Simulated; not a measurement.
All-electron atom: Mt in [Hg] 5f14 6p5.5 6d7 7s2 7p0.5 (fractional occupations, a model configuration).

All-electron calculation, scalar-relativistic Kohn-Sham, SCAN, spin-polarised, spherical densities, finite nucleus; open shells are filled with parallel spins first (spin-orbit coupling, left out, can overturn this in heavy ions); meta-GGA in the generalised Kohn-Sham scheme; Fermi nuclear charge, rms radius 6.02 fm (estimated from 0.836 A^(1/3) + 0.57 fm). Program: a radial shooting solver on a logarithmic mesh with Libxc functionals.

Energy parts (eV):
| part | energy |
|---|---|
| total | -1186279.89 |
| kinetic | 1534493.57 |
| electron-nucleus | -3129361.10 |
| Hartree | 426238.14 |
| exchange-correlation | -17650.50 |

Orbitals (lengths in bohr, moments of r in powers of bohr; <r^-3> diverges for s and p1/2):
| orbital | occ. | eigenvalue (eV) | <r> | <r^-3> |
|---|---|---|---|---|
| 1s up | 1 | -178646.1 | 0.01033 | - |
| 1s down | 1 | -178646.1 | 0.01033 | - |
| 2s up | 1 | -35926.43 | 0.04333 | - |
| 2s down | 1 | -35926.34 | 0.04333 | - |
| 2p up | 3 | -27511.13 | 0.04306 | 101900 |
| 2p down | 3 | -27511.01 | 0.04306 | 101900 |
| 3s up | 1 | -9570.808 | 0.1128 | - |
| 3s down | 1 | -9570.740 | 0.1128 | - |
| 3p up | 3 | -7310.795 | 0.1216 | 26520 |
| 3p down | 3 | -7310.721 | 0.1216 | 26520 |
| 3d up | 5 | -5852.554 | 0.1120 | 2418 |
| 3d down | 5 | -5852.451 | 0.1120 | 2418 |
| 4s up | 1 | -2697.726 | 0.2409 | - |
| 4s down | 1 | -2697.575 | 0.2409 | - |
| 4p up | 3 | -1964.392 | 0.2680 | 7606 |
| 4p down | 3 | -1964.282 | 0.2680 | 7606 |
| 4d up | 5 | -1406.550 | 0.2769 | 652.3 |
| 4d down | 5 | -1406.411 | 0.2769 | 652.3 |
| 4f up | 7 | -877.9899 | 0.2640 | 152.4 |
| 4f down | 7 | -877.8386 | 0.2640 | 152.4 |
| 5s up | 1 | -678.6123 | 0.4795 | - |
| 5s down | 1 | -678.2918 | 0.4796 | - |
| 5p up | 3 | -437.9433 | 0.5503 | 2104 |
| 5p down | 3 | -437.8152 | 0.5505 | 2101 |
| 5d up | 5 | -237.3085 | 0.6237 | 158.5 |
| 5d down | 5 | -237.1875 | 0.6235 | 158.5 |
| 5f up | 7 | -53.5772 | 0.7748 | 25.37 |
| 5f down | 7 | -53.0287 | 0.7715 | 25.56 |
| 6s up | 1 | -114.6457 | 1.004 | - |
| 6s down | 1 | -113.6369 | 1.003 | - |
| 6p up | 3 | -53.9963 | 1.259 | 375.4 |
| 6p down | 2.5 | -52.7643 | 1.264 | 374.2 |
| 6d up | 5 | -8.6415 | 1.904 | 14.67 |
| 6d down | 2 | -7.2010 | 1.914 | 14.65 |
| 7s up | 1 | -9.9941 | 2.632 | - |
| 7s down | 1 | -9.0137 | 2.618 | - |
| 7p up | 0.5 | -1.9588 | 4.226 | 24.01 |

The highest occupied level is 7p up at -1.959 eV. The electron density at the nucleus is 3.073e+07 e/bohr^3 (large components only). Summed over all electrons, <r^2> = 87.65 bohr^2, which gives a Langevin (diamagnetic) susceptibility term of -69.4 x 10^-6 cm^3/mol. Spin moment in Bohr magnetons: 4. The spin density at the nucleus is -134.98 e/bohr^3 (1s -4.57, 2s -0.52, 3s 5.94, 4s 18.16, 5s 28.14, 6s -93.09, 7s -89.04).

Time and hardware: the run behind this took 0.39 s of wall time on one thread (processor not recorded).
